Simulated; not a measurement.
`C[Si](C)(N)S` + H₂O → `C[Si](C)(N)O` + H₂S  (formal hydrolysis of the Si–S bond)

Computed with an electronic-structure code on PBE0-D4/def2-TZVP structures; ΔE is electronic, products minus reactants. CBS: MP2 limit from def2 TZ/QZ plus the TZ coupled-cluster correction, frozen cores. This one scheme is used for every species. Functionals use def2-TZVPP. B3LYP here is the variant with VWN-RPA as its local correlation; programs differ in this. Each species was taken in one conformer, which may not be the lowest.

| species | B3LYP energy (Eh) |
| --- | --- |
| `C[Si](C)(N)S` | -824.28596 |
| H₂O | -76.46667 |
| `C[Si](C)(N)O` | -501.34459 |
| H₂S | -399.42676 |

Task: Work out ΔE.

Result: ΔE = (-501.34459) + (-399.42676) − (-824.28596) − (-76.46667) = -0.01872 Eh = -49.1 kJ/mol. CCSD(T)/CBS gives -37.9 kJ/mol.

Largest T1 diagnostic among the species: 0.010.

The D4 term adds +7.3 kJ/mol with B3LYP and +4.1 kJ/mol with PBE0; it sums over pairs of atoms, weighted by their polarisabilities, and B3LYP, whose exchange is more repulsive, gets the larger term. In def2-TZVPP, CCSD(T) changes the Hartree–Fock value by +14.8 kJ/mol (the triples alone add +3.3 kJ/mol) and MP2 changes it by +19.9 kJ/mol.

Wall-clock times of runs on species here: PBE0-D4/def2-TZVP relaxation (4 runs), 0.6 s to 2.1 min each. They ran on 2 to 4 threads of AMD EPYC 7R13 or Arm Neoverse V1 (where recorded), plus one NVIDIA H100 GPU for one of the runs. Some shared hosts and GPUs; development build.
